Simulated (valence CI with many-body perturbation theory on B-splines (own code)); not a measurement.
# Ds²⁸⁺: key properties

Method: configuration interaction combined with many-body perturbation theory (CI+MBPT): four valence electrons over a frozen Dirac-Fock core [Xe] 4f14 5d10, radial functions for each j: 7 s, 7 p, 7 d, 7 f, 4 g, 2 h, with the one-electron correlation potential Σ1, the two-electron term Σ2, the three-electron term Σ3, Breit, model QED; selected CI, second order for the rest (own B-spline code, finite nucleus).

No measured spectrum was set against this ion. As an estimate, large intervals hold to a few tenths of a per cent, small ones and those within an open d or f shell to about a per cent. The start configuration was taken from a lighter ion of the sequence.

Levels are named by their leading jj configuration (3d3/2^4 stands for four electrons in 3d with j = 3/2), which in mixed levels can hold well under half, so a name can repeat and another be missing.

Rates and lifetimes use the calculated energies. Strong lines usually hold to 10 to 20 %, long lifetimes can be off by a factor of two.

(1) What is the ground level?

(2) How well does LS coupling describe the low levels?

(3) Where does the other parity begin?

(4) Name the longest-lived excited levels whose lifetime is computed, and their main decay.

(5) What is the ionisation energy?

## Answers

(1) (5f5/2^4) J=4, composition 45 % 5f4 5I + 36 % 5f4 3H + 7 % 5f4 1G, g = 0.753.

(2) Among the lowest 20 levels the leading LS term, summed over configurations, holds 47 % on average. For single configurations the figures are 46 % in LS and 93 % in jj coupling. Terms mix most in the J = 3 level at 8.146 eV, where the leading one holds 28 %.

(3) At (5f5/2^3 6s) J=4, 1.817 eV.

(4) (5f5/2^4) J=2 at 2.452 eV lives 117 s, mostly by E2 to (5f5/2^4) J=4; (5f5/2^3 5f7/2) J=8 at 8.889 eV lives 3.42 s, mostly by M1 to (5f5/2^3 5f7/2) J=7; (5f5/2^3 5f7/2) J=7 at 8.498 eV lives 484 ms, mostly by M1 to (5f5/2^3 5f7/2) J=6.

(5) 743.68 eV.

Run time: the calculation behind this needed 3.7 min of wall time on one thread of Arm Neoverse N1. The host was shared with other jobs, which can slow a run.
